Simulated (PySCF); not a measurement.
Delta-SCF ions had no search for a lower state. Excitations are Tamm–Dancoff values on a coarser integration grid. The basis has no diffuse functions, so Rydberg states are missing or too high.

Z-matrix (Å, degrees):
```
C
H 1 1.0983
H 1 1.0984 2 111.23
C 1 1.5335 2 111.11 3 120.66
O 4 1.2099 1 120.83 2 -154.29
C 4 1.5092 5 123.59 1 176.43
H 6 1.0975 4 110.37 5 -6.30
H 6 1.1022 7 110.89 4 121.49
H 6 1.1030 7 109.71 8 117.71
C 1 1.5335 2 108.24 3 -122.31
O 10 1.2099 1 120.83 2 -31.72
C 10 1.5092 11 123.59 1 176.44
H 12 1.0975 10 110.36 11 -6.39
H 12 1.1022 13 110.90 10 121.52
H 12 1.1030 13 109.70 14 117.71
```
Charge 0, spin multiplicity 1.

Q: What vertical ionisation energy (Delta-SCF), LUMO, brightest of the four lowest singlets (TDA), HOMO–LUMO gap and S1 excitation (TDA) does ωB97X-D3(BJ)/def2-TZVP // B3LYP-D3(BJ)/def2-SVP run with PySCF 2.14.0 give?

A: 
```yaml
vertical ionisation energy (Delta-SCF): 9.82 eV
LUMO: 0.98 eV
brightest of the four lowest singlets (TDA): 7.60 eV
HOMO–LUMO gap: 10.87 eV
S1 excitation (TDA): 4.39 eV
```
